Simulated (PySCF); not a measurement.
C₆H₆O₂.
Geometry (GFN2-xTB, Å), atoms numbered from 1 in this order:
```xyz
14
C6H6O2 angstrom
C     -1.5055   -1.3524    0.6388
C     -0.8335   -0.2108    0.5214
C      0.5753   -0.1525    0.3654
C      1.7663   -0.0635    0.2218
C      3.1964    0.0058    0.0511
O     -1.3933    1.0718    0.5679
C     -2.6508    1.3231    0.2516
O     -3.4971    0.5670   -0.1202
H     -0.9717   -2.2849    0.6061
H     -2.5724   -1.3862    0.7534
H      3.6916   -0.0863    1.0175
H      3.4699    0.9602   -0.3975
H      3.5332   -0.8023   -0.5976
H     -2.8090    2.4105    0.3781
```

The calculation used PySCF 2.14.0, density-fitted response routines, TDDFT B3LYP/def2-SVPD, vertical, gas phase, core orbitals frozen in the response.

Kohn–Sham orbitals with the atoms that hold most of them (Löwdin shares over 4%, at most four atoms; ? is withheld):

```json
{"orbital": "LUMO+2", "ε (eV)": "0.27", "atoms": "C5 30%, C4 19%, C3 10%, H11 9%"}
{"orbital": "LUMO+1", "ε (eV)": "-0.17", "atoms": "C7 28%, O8 20%, O6 15%, C4 7%"}
{"orbital": "LUMO", "ε (eV)": "-1.30", "atoms": "?"}
{"orbital": "HOMO", "ε (eV)": "-6.81", "atoms": "?"}
{"orbital": "HOMO-1", "ε (eV)": "-7.79", "atoms": "C3 37%, C4 34%, C5 7%, O8 6%"}
{"orbital": "HOMO-2", "ε (eV)": "-8.24", "atoms": "O8 60%, C7 11%, O6 6%, H14 6%"}
{"orbital": "HOMO-3", "ε (eV)": "-8.69", "atoms": "O6 22%, C3 21%, C4 14%, C2 13%"}
```

Problem. Which atoms hold the LUMO, and with what shares?

Solution. C1 (bonded to C and 2 H) 25%; C2 (bonded to 2 C and O) 17%; C7 (bonded to 2 O and H) 11%; O8 (bonded to C) 10%. By element: carbon 53% or more, oxygen 10% or more.

Problem. Which atoms hold the HOMO, and with what shares?

Solution. C1 (bonded to C and 2 H) 26%; C4 (bonded to 2 C) 22%; C3 (bonded to 2 C) 18%; C2 (bonded to 2 C and O) 17%.

Problem. The HOMO–LUMO gap is 5.51 eV. Where does the response calculation put the lowest singlet, and from which orbitals?

Solution. S1 is at 5.11 eV (f = 0.085), 0.40 eV below the gap, made of HOMO→LUMO (70%), HOMO-1→LUMO (13%). 

Problem. Give energy, strength and leading configuration of S1, S2 and S3, and follow the Löwdin shares of the leading atoms from the occupied to the empty orbital.

Solution. 
- S1 (5.11 eV, f 0.085), HOMO→LUMO (70%): C1 26% → 25%, C4 22% → at most 11%, C2 17% → 17%
- S2 (5.31 eV, f 0.024), HOMO-1→LUMO (81%): C3 37% → at most 11%, C4 34% → at most 11%, C1 at most 7% → 25%, C2 at most 7% → 17%
- S3 (5.54 eV, f 0.012), HOMO-2→LUMO (73%): O8 60% → 10%, C7 11% → 11%, C1 at most 6% → 25%, C2 at most 6% → 17%

Löwdin shares depend on the basis, the more so with diffuse functions.

One conformer stands for the species.

Timing: the TDDFT B3LYP/def2-SVPD run behind this (14 atoms in its input) took 24 s of wall time on one thread (processor not recorded).
